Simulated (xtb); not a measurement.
Cl₂Mg, triplet, at a GFN2-xTB geometry (such geometries of metal compounds can be far from the true shape) (a higher spin typed on purpose: for a closed-shell molecule this is an excited state).

xtb was given this input:
```
$ xtb mol.xyz --gfn 2 --uhf 2 --alpb ch2cl2 --json

# file mol.xyz
3

Mg     0.00000000     0.00000000     0.00000000
Cl     0.00000000     0.00000000     2.37515771
Cl    -0.00000000    -0.00000000    -2.37515771
```

Task: What total energy does GFN2-xTB with ALPB(ch2cl2) in xtb give?

Result: -9.6382 Eh

Task: Give the dipole moment at the level GFN2-xTB with ALPB(ch2cl2).

Result: 0.00 D

Task: Estimate the partial charges in atom order that GFN2-xTB with ALPB(ch2cl2) returns for this input.

Result: Mg1 0.35, Cl2 -0.17, Cl3 -0.17
